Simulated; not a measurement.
Reactions of C2H9AsSi (`[SiH3]CC[AsH2]`).

Gas-phase electronic energies from the program, PBE0-D4/def2-TZVP geometries. CCSD(T)/CBS adds triple-zeta CCSD(T) − MP2 to the extrapolated MP2 energy (def2 sets, frozen cores). This one scheme is used for every species. For As outer-core shells are correlated without core-valence functions, which leaves a few kJ/mol of doubt a bond. Scalar relativity is left out up to krypton. One conformer a species, not always the lowest.

```csv
reaction,MP2/CBS(def2) (kJ/mol)
`[SiH3]CC[AsH2]` → `C[AsH]C[SiH3]`,-31
`[SiH3]CC[AsH2]` + `O[SiH3]` → `[SiH3]O[AsH2]` + `CC[SiH3]`,4
`[SiH3]CC[AsH2]` + H₂O → `OCC[AsH2]` + SiH₄,89
`[SiH3]CC[AsH2]` + `SS` → `[SiH3]CCSS` + `[AsH3]`,-2
`[SiH3]CC[AsH2]` + `N[SiH2]OCO` → `N[SiH2]OC[SiH3]` + `OCC[AsH2]`,50
`[SiH3]CC[AsH2]` + `O[SiH](F)C[SiH3]` → `F[SiH]([SiH3])C[SiH3]` + `OCC[AsH2]`,214
`[SiH3]CC[AsH2]` + CH₃OH → `CO[AsH2]` + `CC[SiH3]`,-2
`[SiH3]CC[AsH2]` + H–F → `FCC[SiH3]` + `[AsH3]`,68
`[SiH3]CC[AsH2]` → `C[SiH2]C[AsH2]`,-55
`[SiH3]CC[AsH2]` + BH₃ → `B[AsH2]` + `CC[SiH3]`,-56
```

Question: Give the CCSD(T)/CBS values in the same order. (Best estimate.)

Answer: Computed: -27, 0, 80, 0, 48, 200, -5, 53, -53, -60 kJ/mol.

Largest T1 diagnostic: 0.014, for `B[AsH2]`.

Wall times of runs on species here: PBE0-D4/def2-TZVP vibrational analysis (15 runs), 0.8 s to 3.7 min each. They ran on 2 to 4 threads of various AMD EPYC and Arm Neoverse processors (where recorded). Some shared hosts; development build.
